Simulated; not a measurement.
A set of 12 reactions (ligand exchange), with CCSD(T)/CBS values in kJ/mol:

```tsv
reaction	ΔE
`C[S][Zn][Cl]` + H–F → `[F][Zn][Cl]` + CH₃SH	21.2
`O[Si](O)(Br)Br` + `CNC` → `CN(C)[Si](O)(O)Br` + HBr	11.7
`N[SiH2]C(F)[SiH3]` + `[OH][GeH3]` → `N[SiH2][O][GeH3]` + `FC[SiH3]`	-129.5
`[MgH][O][SiH3]` + `[NH2][Al]([OH])[SH]` → `[NH2][Al]([SH])[O][SiH3]` + `[OH][MgH]`	10.0
`BB(C)CC` + HI → `BB(C)I` + `CC`	-99.5
`[SiH3]O[CH2][ZnH]` + `O[SiH3]` → `[SiH3][O][ZnH]` + `CO[SiH3]`	-113.2
`B/N=C(/O)[SiH3]` + `C[NH][ZnH]` → `B[N](C)[ZnH]` + `N=C(O)[SiH3]`	-56.2
`[BH2][AlH][OH]` + `[OH][AlH][CH2]S` → `B[O][AlH][CH2]S` + `[OH][AlH2]`	-170.1
`C=C[SiH](F)[GeH3]` + H–F → `F[SiH](F)[GeH3]` + `C=C`	-136.2
`B/N=C(/O)[SiH3]` + `S[SiH2]S` → `[SiH3]S[SiH2]S` + `BN=CO`	-72.3
`O=C[SiH2]F` + `O[SiH3]` → `O=C[SiH2]O[SiH3]` + H–F	11.4
`B[SiH2]OC[SiH3]` + `O[SiH](O)[SiH3]` → `O[SiH]([SiH3])O[SiH3]` + `B[SiH2]OC`	-120.6
```

Isolated molecules relaxed with PBE0-D4/def2-TZVP; ΔE leaves out vibrations. CBS: MP2 limit from def2 TZ/QZ plus the TZ coupled-cluster correction, frozen cores. This one scheme is used for every species. Double bonds are as drawn, so ΔE can hold a change between cis and trans. Functionals use def2-TZVPP. B3LYP here is the variant with VWN-RPA as its local correlation; programs differ in this. Elements past krypton have def2 core potentials. For Br, Ge, I, Mg outer-core shells are correlated without core-valence functions, which leaves a few kJ/mol of doubt a bond. Scalar relativity is left out up to krypton. One conformer a species, not always the lowest. Close contacts that the SMILES don't draw, and that count in the energies: I···B 2.66 Å in `BB(C)I`.

Q: Give the mean, mean absolute and largest difference (level minus CCSD(T)/CBS, kJ/mol) for: PBE-D4, r2SCAN-D4, PBE0-D4, ωB97M-V, r2SCAN, PBE0, B3LYP, MP2/def2-TZVPP, CCSD(T)/def2-TZVPP, MP2/def2-QZVPP, SCS-MP2/def2-QZVPP, HF/CBS(def2), MP2/CBS(def2), CCSD/CBS(def2). (Estimate.)

A: The calculation gave: 
| level | mean | mean absolute | largest |
| --- | --- | --- | --- |
| PBE-D4 | 6.7 | 7.9 | 17.4 |
| r2SCAN-D4 | 0.6 | 3.5 | 9.9 |
| PBE0-D4 | 4.1 | 5.2 | 9.7 |
| ωB97M-V | 0.9 | 3.9 | 8.6 |
| r2SCAN | 0.8 | 4.0 | 10.0 |
| PBE0 | 4.8 | 5.3 | 9.8 |
| B3LYP | 1.4 | 7.2 | 15.7 |
| MP2/def2-TZVPP | -1.8 | 2.9 | -7.8 |
| CCSD(T)/def2-TZVPP | -0.6 | 2.3 | -6.5 |
| MP2/def2-QZVPP | -2.0 | 3.1 | -9.0 |
| SCS-MP2/def2-QZVPP | -3.0 | 3.6 | -7.5 |
| HF/CBS(def2) | -8.6 | 15.7 | -29.3 |
| MP2/CBS(def2) | -1.3 | 3.9 | -11.1 |
| CCSD/CBS(def2) | -0.6 | 2.3 | 6.3 |

The largest T1 diagnostic in the set is 0.016, for `[SiH3][O][ZnH]` (customary mark 0.02).

CCSD(T)/CBS is a level of theory with its own doubt, and the functionals carry their triple-zeta basis error, so these figures describe this set and don't rank the functionals.

Wall-clock times of runs on species here (2 to 15 atoms): PBE-D4/def2-TZVPP single point (44 runs), 0.2 to 7.5 s each on 2 to 4 threads, plus one NVIDIA H100 GPU for 2 of the runs; B97M-V/def2-TZVPP single point (36 runs), 0.45 to 22 s each on 2 to 4 threads, plus one NVIDIA H100 GPU for 2 of the runs; MP2/def2-QZVPP single point (27 runs), 4.3 to 55 s each on 2 to 4 threads, plus one NVIDIA H100 GPU for 2 of the runs; PBE0-D4/def2-TZVP vibrational analysis (36 runs), 1.2 s to 2.9 min each on 2 to 4 threads, plus one NVIDIA H100 GPU for 4 of the runs. They ran on various AMD EPYC, Arm Neoverse and Intel Xeon processors (where recorded). Some hosts and some GPUs were shared, so the times are rough. The program was a development build.
